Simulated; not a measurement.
Species: Pm. Configuration: [Xe] 4f5 6s2 (the NIST ground configuration).

Calculated with a radial shooting solver on a logarithmic mesh with Libxc functionals: non-relativistic Kohn-Sham, TPSS, spin-polarised, spherical densities, point nucleus; open shells are filled with parallel spins first (spin-orbit coupling, left out, can overturn this in heavy ions); meta-GGA in the generalised Kohn-Sham scheme; relativity is left out, which matters for an element this heavy.

Energy parts (eV):
total: -262805.16
kinetic: 262722.96
electron-nucleus: -623109.75
Hartree: 103587.21
exchange-correlation: -6005.58

Orbitals (lengths in bohr, moments of r in powers of bohr; r(max) is where P^2 peaks):
\begin{tabular}{lrrr}
orbital & occ. & eigenvalue (eV) & r(max) \\ \hline
1s up & 1 & -42604.46 & 0.01649 \\
1s down & 1 & -42604.45 & 0.01649 \\
2s up & 1 & -6702.801 & 0.09047 \\
2s down & 1 & -6702.794 & 0.09047 \\
2p up & 3 & -6356.207 & 0.07054 \\
2p down & 3 & -6356.201 & 0.07054 \\
3s up & 1 & -1458.488 & 0.2532 \\
3s down & 1 & -1456.950 & 0.2531 \\
3p up & 3 & -1306.388 & 0.2404 \\
3p down & 3 & -1304.917 & 0.2403 \\
3d up & 5 & -1024.146 & 0.1931 \\
3d down & 5 & -1022.973 & 0.1930 \\
4s up & 1 & -287.4822 & 0.5822 \\
4s down & 1 & -283.6207 & 0.5817 \\
4p up & 3 & -229.3764 & 0.5900 \\
4p down & 3 & -225.4156 & 0.5893 \\
4d up & 5 & -126.9874 & 0.6030 \\
4d down & 5 & -122.8703 & 0.6019 \\
4f up & 5 & -6.4048 & 0.6206 \\
4f down & 0 & -2.6662 & 0.6208 \\
5s up & 1 & -38.4980 & 1.363 \\
5s down & 1 & -36.5059 & 1.378 \\
5p up & 3 & -23.1102 & 1.491 \\
5p down & 3 & -21.5222 & 1.510 \\
6s up & 1 & -3.3980 & 4.022 \\
6s down & 1 & -3.2528 & 4.119 \\
\end{tabular}

The highest occupied level is 6s down at -3.253 eV. Virial ratio -V/T = 2.00031. The electron density at the nucleus is 1.613e+05 e/bohr^3. The density falls to 0.001 e/bohr^3 at r = 5.49 bohr. The spin density at the nucleus is 0.680 e/bohr^3 (1s 0.003, 2s -0.115, 3s -2.888, 4s 0.205, 5s 3.118, 6s 0.357).

Run time: the run behind this took 0.32 s of wall time on one thread of Arm Neoverse N1. The host was shared, so the time is rough.
